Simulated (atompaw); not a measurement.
How hard is this iridium PAW (atompaw) potential?

```
Element                 : iridium
Generator               : atompaw 4.2.0.5
Type                    : PAW
Functional              : PBEsol
Relativity              : scalar-relativistic
Frozen core             : [Kr] 4d10 4f14
Valence charge          : 17
Reference configuration : 5s2 5p6 5d7 6s0 6p0 (charge +2)
Partial waves           : 5s (bound): rc 1.10 bohr; 6s (bound, empty): rc 2.60 bohr; 5p (bound): rc 2.10 bohr; 6p (bound, empty): rc 1.80 bohr; 5d (bound): rc 2.60 bohr; 5d channel at -0.75 Ry: rc 2.60 bohr
Local potential         : troulliermartins scheme with l = 3 at 0.5 Ry, radius 1.90 bohr
Core correction         : smooth core density matched at 1.65 bohr
Augmentation charge     : sinc compensation charge, radius 2.05 bohr; PAW radius 2.60 bohr; waves and projectors: custom polynom2 7 10 vanderbiltortho
```

The pseudo-atom Hamiltonian at the reference potential is diagonalised in spherical Bessel functions j_l(qr) that vanish at 20 bohr, with q² up to the cutoff. All-electron valence levels (Ry): 5s -8.5058, 6s -1.5784, 5p -5.3250, 6p -1.0252, 5d -1.7964.

Task: How do the lowest levels (Ry) of each channel move with the cutoff, and are there ghosts?

Result:

| cutoff (Ry) | s #1 | s #2 | s #3 | p #1 | p #2 | d #1 | f #1 | Σ f·Δε (mRy) |
| --- | --- | --- | --- | --- | --- | --- | --- | --- |
| 8 | -7.3863 | -1.5759 | -0.5698 | -4.9187 | -0.9354 | -1.7344 | -0.3001 | 5110.7 |
| 18 | -8.4983 | -1.5783 | -0.5702 | -5.3232 | -1.0240 | -1.7915 | -0.3024 | 60.0 |
| 40 | -8.5048 | -1.5784 | -0.5711 | -5.3249 | -1.0251 | -1.7955 | -0.3030 | 8.5 |
| 60 | -8.5053 | -1.5784 | -0.5711 | -5.3250 | -1.0251 | -1.7962 | -0.3030 | 2.8 |
| 110 | -8.5053 | -1.5784 | -0.5711 | -5.3250 | -1.0252 | -1.7964 | -0.3030 | 1.1 |
| 180 | -8.5053 | -1.5784 | -0.5711 | -5.3250 | -1.0252 | -1.7964 | -0.3030 | 0.8 |
| 400 | -8.5057 | -1.5784 | -0.5711 | -5.3250 | -1.0252 | -1.7964 | -0.3030 | 0.0 |

Result: no extra level below or beside the all-electron valence levels (s, p, d, f tested); 10 mRy is reached at 40 Ry and 1 mRy at 140 Ry.

Cost: the atompaw run behind this took 15 s of wall time on one thread (processor not recorded).
